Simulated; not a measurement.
Values are calculated unless marked as measured or tabulated.
Q: The mean radii <r> (bohr) of the occupied orbitals of an atom or ion are listed with their occupations. Code: a radial shooting solver on a logarithmic mesh with Libxc functionals. Model: scalar-relativistic Kohn-Sham, LDA (Slater exchange, Perdew-Wang correlation), spin-polarised, spherical densities, finite nucleus; Fermi nuclear charge, rms radius of each element as measured or else 0.836 A^(1/3) + 0.57 fm.

orbital  occ.      <r>
1s up       1  0.01457
1s down     1  0.01457
2s up       1  0.06124
2s down     1  0.06124
2p up       3  0.05641
2p down     3  0.05641
3s up       1   0.1580
3s down     1   0.1580
3p up       3   0.1612
3p down     3   0.1612
3d up       5   0.1463
3d down     5   0.1463
4s up       1   0.3440
4s down     1   0.3440
4p up       3   0.3687
4p down     3   0.3686
4d up       5   0.3839
4d down     5   0.3838
4f up       7   0.3863
4f down     7   0.3861
5s up       1   0.7239
5s down     1   0.7239
5p up       3   0.8094
5p down     2   0.8099
5d up       5   0.9422
5d down     5   0.9438

Name the element and its charge. Open shells, if any, are filled with parallel spins first.

A: Z = 88, radium, charge +11: Ra11+ in [Kr] 4d10 4f14 5s2 5p5 5d10. The 1s radius gives Z: for a bare nucleus <r> = (2 gamma + 1)/(2Z) with gamma = sqrt(1 - (Z/c)^2), 0.01439 bohr for Z = 88, and screening makes it slightly larger (0.01457 here). The occupations add up to 77, and the charge is Z minus that.

Run time: the calculation behind this needed 0.42 s (wall time) on one thread (processor not recorded).
